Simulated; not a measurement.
Results of a calculation; reference values are marked as such.
Problem. The seaborgium ion Sg29+ is in [Xe] 4f14 5d(3/2: 4, 5/2: 5). Level of theory: Dirac Kohn-Sham, BLYP, spin-unpolarised, spherical densities, finite nucleus; Fermi nuclear charge, rms radius of each element as measured or else 0.836 A^(1/3) + 0.57 fm (a radial shooting solver on a logarithmic mesh with Libxc functionals). Sub-shells are occupied by j as written (lower j first in brackets). One electron is removed from 5d5/2, 5d3/2, 5p1/2, 5p3/2 in turn, with full relaxation. Which removal costs least, and what does each cost?

Solution. 5d5/2 922.46 eV; 5d3/2 949.67 eV; 5p3/2 1092.9 eV; 5p1/2 1257.3 eV. The 5d5/2 electron leaves first.

Cost: 5 timed runs behind this needed 0.19 s of wall time each, on one thread (processor not recorded).
